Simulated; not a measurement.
Reactions of `[SiH3][CH2][SbH2]`.

Computed with an electronic-structure code on PBE0-D4/def2-TZVP structures; ΔE is electronic, products minus reactants. CCSD(T)/CBS is the MP2 limit (def2-TZVPP, def2-QZVPP) plus CCSD(T) − MP2 in def2-TZVPP, frozen cores. This one scheme is used for every species. Functionals use def2-TZVPP. B3LYP here is the variant with VWN-RPA as its local correlation; programs differ in this. Triplets are unrestricted, without spin–orbit coupling. def2 core potentials past Kr. For Ge, Sb, Se outer-core shells are correlated without core-valence functions, which leaves a few kJ/mol of doubt a bond. Scalar relativity is left out up to krypton. Each species was taken in one conformer, which may not be the lowest.

```
                                                                       reaction  ωB97M-V (kJ/mol)  B2PLYP (kJ/mol)  PBE0-D4 (kJ/mol)  B3LYP-D4 (kJ/mol)  CCSD(T)/CBS(def2) (kJ/mol)
                 `[SiH3][CH2][SbH2]` + `O[SiH2]O` → `O[SiH2]OC[SiH3]` + stibine                96               98                97                 91                         109
       `[SiH3][CH2][SbH2]` + `NC([SiH3])S` → `N[CH]([SiH3])[SbH2]` + `[SiH3]CS`                27               26                26                 25                          26
          `[SiH3][CH2][SbH2]` + `N[SiH](O)F` → `N[SiH](F)[O][SbH2]` + `C[SiH3]`               -32              -34               -26                -38                         -27
`[SiH3][CH2][SbH2]` + `[SiH3]B[SiH3]` → `[SiH3]B([SiH3])[SiH3]` + `[CH3][SbH2]`                 6                5                -4                  1                           6
    `[SiH3][CH2][SbH2]` + `OB(O)O[SiH3]` → `OB(O[SiH3])O[SiH3]` + `[CH3][SbH2]`               -71              -75               -64                -77                         -70
      `[SiH3][CH2][SbH2]` + `CB[S][GeH3]` → `[SiH3][S][GeH3]` + `CB[CH2][SbH2]`                -1                2                -2                  0                          -2
                     `[SiH3][CH2][SbH2]` + `NC=O` → `O=C[NH][SbH2]` + `C[SiH3]`               -18              -20               -13                -21                         -16
                   `[SiH3][CH2][SbH2]` + `NBOCF` → `N[BH][SbH2]` + `FCOC[SiH3]`               190              193               185                189                         194
                       `[SiH3][CH2][SbH2]` → `[CH2]` (triplet) + `[SiH3][SbH2]`               425              412               412                412                         425
   `[SiH3][CH2][SbH2]` + `OP[SiH2][SeH]` → `O[PH][SbH2]` + `[SiH3]C[SiH2][SeH]`               -49              -45               -47                -47                         -43
```

Largest T1 diagnostic: 0.017, for `O=C[NH][SbH2]`.

Wall-clock times of runs on species here (3 to 13 atoms): PBE0-D4/def2-TZVPP single point (28 runs), 0.3 to 13 s each on 2 to 4 threads, plus one NVIDIA H100 GPU for one of the runs; CCSD(T)/def2-QZVPP single point (4 runs), 5.5 to 13 s each on 2 threads, plus one NVIDIA H100 GPU for 2 of the runs; B97M-V/def2-TZVPP single point (20 runs), 0.85 to 75 s each on 2 to 4 threads; MP2/def2-QZVPP single point (22 runs), 4.9 to 59 s each on 2 to 4 threads, plus one NVIDIA H100 GPU for one of the runs; PBE0-D4/def2-TZVP relaxation (28 runs), 1.9 s to 2 min each on 2 to 4 threads, plus one NVIDIA H100 GPU for one of the runs; PBE0-D4/def2-TZVP vibrational analysis (20 runs), 1.9 s to 5.1 min each on 2 to 4 threads. They ran on various AMD EPYC, Arm Neoverse and Intel Xeon processors (where recorded). Some hosts and some GPUs were shared, and the program was a development build.
